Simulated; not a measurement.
MCl porphine with several metals: PBE0-D4/def2-TZVP single points on relaxed structures, gas phase. Core potentials for Rh, no spin–orbit coupling. HOMO and LUMO are taken over both spins. Binding counts from free atoms in the multiplicity of their measured ground term, without zero-point energy. Singlets are spin-restricted. Sets without diffuse functions give affinities that are too small. The spins of the ions were chosen, not always searched. Names give formal oxidation states. A dash marks a value that wasn't run or was left out as unsound. The structures are stationary points that may keep the symmetry of their start. Remarks come from the PBE and PBE0 runs and from stability tests at other levels; not every state was tested. A HOMO above zero means that the electron is unbound at that level and held by the basis, or that self-interaction error raises the level; the energy of removing that electron tells which. HOMO above LUMO (over both spins in singlets and doublets, within one spin in higher multiplets; at PBE or PBE0), or a gap under 0.15 eV within one spin, warns that the state may not be the lowest or that an electron is smeared out.

| species | atoms | state | geometry | HOMO (eV) | LUMO (eV) | gap (eV) | vertical IE (eV) | vertical EA (eV) | binding per atom (eV) | lowest of the spins relaxed | point group (within 0.1 Å) | remarks |
| --- | --- | --- | --- | --- | --- | --- | --- | --- | --- | --- | --- | --- |
| CrCl porphine (C20H12ClCrN4) | 38 | quartet; oxidised ion quintet, reduced ion triplet | PBE-D4/def2-SVP | -5.86 | -2.75 | 3.11 | 7.05 | – | 5.45 | – | C4v | gap within one spin near zero at PBE or PBE0 (+1 quintet), spin-contaminated (⟨S²⟩ up to 6.13) (+1 quintet), HOMO above zero (-1 triplet), gap within one spin near zero at PBE or PBE0 (-1 triplet), spin-contaminated (⟨S²⟩ up to 3.01) (-1 triplet), spin-contaminated (⟨S²⟩ up to 1.76) (doublet) |
| ScCl porphine (C20H12ClN4Sc) | 38 | singlet | PBE-D4/def2-SVP | -5.97 | -2.76 | 3.21 | 7.13 | 1.68 | 5.55 | – | C4v | restricted SCF unstable in HF, HOMO above zero (-1 doublet), gap within one spin near zero at PBE or PBE0 (-1 doublet) |
| RhCl porphine (C20H12ClN4Rh) | 38 | singlet | r2SCAN-D4/def2-SVP | -5.88 | -2.82 | 3.06 | 7.07 | 1.83 | 5.45 | singlet, of singlet/triplet | C4v | restricted SCF unstable in HF, gap within one spin near zero at PBE or PBE0 (+1 doublet), HOMO above LUMO (+1 doublet), HOMO above zero (-1 doublet), gap within one spin near zero at PBE or PBE0 (-1 doublet) |

The gap (eV) runs from 3.06 (RhCl porphine) to 3.21 (ScCl porphine). The vertical IE (eV) runs from 7.05 (CrCl porphine) to 7.13 (ScCl porphine).

Wall times with 38 atoms in the input, where recorded: PBE0-D4/def2-SVP single point, 5.5 s; PBE0-D4/def2-TZVP single point (10 runs), 4.6 to 19 s each; PBE-D4/def2-SVP relaxation (2 runs), 23 to 36 s each; r2SCAN-D4/def2-SVP relaxation, 48 s. They ran on one NVIDIA H100 GPU, with 2 threads of AMD EPYC 7R13. Launch command of the longest: `dft run in.yaml --threads 2 --pin off --events-out ev --progress --plain --max-ram 22528MiB --backend cuda --devices 0, --max-vram 18GiB`. Each time covers all that its run computed. The hosts and some GPUs were shared, so the times are rough. The program was a development build.
